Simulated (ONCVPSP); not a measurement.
## Reading a pseudo-wave (radium)

Columns: radius, all-electron u(r) and pseudo u(r) of the 6p shell (level -17.39 eV) of radium in the configuration [Xe] 4f14 5d10 6s2 6p6 7s1.5 7p0.5; LDA (Perdew-Wang 92), scalar-relativistic, ONCV scheme, ONCVPSP 4.0.1.

```
r (bohr)  all-electron  pseudo
   0.178       -0.0090  0.0180
   0.355        0.1836  0.0699
   0.533       -0.3008  0.1516
   0.710       -0.4057  0.2546
   0.888       -0.1685  0.3702
   1.065        0.1639  0.4858
   1.243        0.4543  0.5916
   1.420        0.6544  0.6768
   1.598        0.7676  0.7353
   1.775        0.8102  0.7635
   1.953        0.8029  0.7620
   2.130        0.7631  0.7349
   2.308        0.7042  0.6879
   2.485        0.6363  0.6284
   2.662        0.5658  0.5627
   2.840        0.4966  0.4957
   3.018        0.4316  0.4314
   3.195        0.3725  0.3725
   3.373        0.3193  0.3192
   3.550        0.2725  0.2725
   3.728        0.2314  0.2314
   3.905        0.1960  0.1960
   4.083        0.1654  0.1654
   4.260        0.1394  0.1394
   4.438        0.1171  0.1171
   4.615        0.0982  0.0982
```

Q: How many radial nodes do the two functions have?

A: The all-electron 6p function has n − l − 1 = 4 (the table is too coarse to show those close to the nucleus); the pseudo-wave has 0, since the states of the same l below it are removed with the core.

Q: At about which radius was the pseudo-wave matched?

A: 3.30 bohr. The columns agree to 0.0005 from 3.02 bohr on; several derivatives are matched, so the curves merge somewhat inside the radius.

Q: Is the pseudo-wave norm-conserving?

A: Yes: the ONCV scheme keeps the norm inside the radius equal to the all-electron one, which fixes the energy derivative of the logarithmic derivative at the level.

Timing: the ONCVPSP run behind this took 4.1 s (wall time) on one thread (processor not recorded).
